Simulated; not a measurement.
# One elementary step

Start structure (TiAlH₃F₄, singlet), relaxed at PBE0-D4/def2-TZVP:

```
9
angstrom
Al -0.6917 -0.9969 -1.1315
H 0.3112 -1.6529 -2.1533
H -2.2658 -0.9783 -1.1761
H -0.1519 0.6404 -0.8379
Ti 0.5193 0.7173 0.8712
F -0.1003 -1.1725 0.5489
F 0.7817 2.3776 0.4040
F -0.5316 0.8842 2.2414
F 2.1291 0.1811 1.2332
```

The step: TiAlH₃F₄ ([F][Ti]1([F])([F])[H][AlH2][F]1) → TiAlH₃F₄ ([F][Ti]12([F])([F])[H][AlH]([H]1)[F]2); bonds formed: H2–Ti5; bonds weakened to dative contacts: Ti5–F6. Program: an electronic-structure code. Basis: def2-TZVPP and def2-QZVPP. Cores are frozen in the correlated methods. Extrapolation: Hartree–Fock as exp(−7.88 √X), correlation as X^−2.97. Energies below are by CCSD(T) at an estimated basis limit (MP2 extrapolated from triple and quadruple zeta, plus CCSD(T) − MP2 in triple zeta).

Question: What are the electronic barrier and the energy of the step, from the start structure to the end structure? (To be estimated.)

Answer: Computed: Barrier 24.1 kJ/mol; step energy 15.5 kJ/mol (uphill); reverse barrier, their difference, 8.6 kJ/mol. Barrier and step energy count from the start structure, the reverse barrier from the end structure.

The saddle point: One imaginary mode of 247i cm⁻¹.
```csv
pair,start (Å),saddle (Å),end (Å)
H2–Ti5,3.85,2.60,2.01
Ti5–F6,2.01,2.06,2.18
```

Zero-point energy (harmonic, PBE0-D4): ZPE is 85.3 kJ/mol at the start and 84.7 kJ/mol at the saddle, so the barrier goes from 24.1 to 23.6 kJ/mol.

No T1 diagnostic of these runs exceeds 0.024.

Ligand swaps between two centres remove the fluorinated layer in thermal atomic layer etching, and scramble precursors in the gas phase.

Labels in which every atom is bracketed show which atoms are joined, not bond orders.

For scale, one of the runs: CCSD(T)/def2-TZVPP, 272 basis functions, launched by `dft run in.yaml --threads 8 --pin off --events-out ev --progress --plain --max-ram 19148MiB`. Time: 5.5 min of wall clock on 8 CPU threads of an Intel Xeon; the host was shared. Peak host memory: 8.1 GiB.
